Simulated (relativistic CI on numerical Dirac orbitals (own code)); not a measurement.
**Bh9+: sensitivity of the levels to the model**

Base calculation: Dirac-Coulomb-Breit CI, KLI orbitals optimised for each configuration, model QED, unscaled Slater integrals.

CI space (outside the closed core [Xe] 4f14): 5d10.5f12.6s2.6p6, 5d10.5f14.6s2.6p4, 5d10.5f13.6s2.6p5, 5d10.5f12.6s2.6p5.6d, 5d10.5f13.6s2.6p4.6d, 5d10.5f14.6s.6p5, 5d10.5f14.6p6, 5d10.5f13.6s2.6p4.7s, 5d10.5f11.6s2.6p6.6d, 5d10.5f13.6s.6p6, 5d10.5f12.6s2.6p5.6f, 5d10.5f13.6s2.6p4.7p, 5d10.5f12.6s.6p6.6d, 5d10.5f11.6s2.6p6.7s, 5d10.5f13.6s.6p5.6d, 5d9.5f13.6s2.6p6. Levels of other configurations are missing.

Variants: (1) QED terms removed. Shifts of the energy above 5d10.5f14.6s2.6p4 3P_2, in cm⁻¹, for the lowest level and the first level of each name with at least 55 % of one term (blank where a level changes its place among those of its configuration and J or its character, or is not in the variant):

```
                 Level      Base     Δ(1)
5d10.5f14.6s2.6p4 3P_2       0.0      0.0
5d10.5f14.6s2.6p4 1S_0   24652.2     +5.1
5d10.5f13.6s2.6p5 3F_4   32102.0   -718.9
5d10.5f13.6s2.6p5 3G_5   36116.9   -706.5
5d10.5f13.6s2.6p5 3F_3   61711.8   -825.2
5d10.5f13.6s2.6p5 3D_1   78628.6   -817.2
5d10.5f12.6s2.6p6 3H_6   84433.1  -1522.3
5d10.5f12.6s2.6p6 3F_4   91634.3  -1459.8
5d10.5f12.6s2.6p6 3H_5  115418.1  -1631.9
5d10.5f12.6s2.6p6 3F_3  123061.8  -1626.5
5d10.5f12.6s2.6p6 3P_0  136690.3  -1519.8
5d10.5f12.6s2.6p6 3P_2  139148.7  -1629.2
5d10.5f12.6s2.6p6 1I_6  145564.5  -1626.6
5d10.5f12.6s2.6p6 3P_1  149747.5  -1621.6
```

At this charge transitions that keep the count of f electrons are usually good to a few per cent. Terms inside the open d or f shell come out 10 to 20 % too wide with unscaled integrals. Levels and lines within the n = 5 or 6 shells can be off by up to 10 % or somewhat more, and those that change n by about 2 %, since core polarisation is missing. Levels that differ in their count of f electrons can be misplaced by several ten thousand cm⁻¹, since the correlation energy of f electrons is missing or only estimated; rates across such gaps can be off by orders of magnitude. The computed lowest level isn't the tabulated ground level, which NIST ASD gives as 5f12 3H6; for such ions that label comes from theory and may be the wrong one.

Ionisation energy from one configuration of each of the two ions, the ground ones as tabulated or assumed: base 175.219 eV; QED terms removed 175.149 eV. The NIST ASD value (theoretical) is 178 ± 2.2 eV.

LS names give the leading component of a level, which can be under half, so a name can repeat, a term be missing and a line seem to break the LS rules.

Cost: of two timed runs behind this, the shorter needed 6.5 s of wall time and the longer 7.3 s, on one thread (processor not recorded).
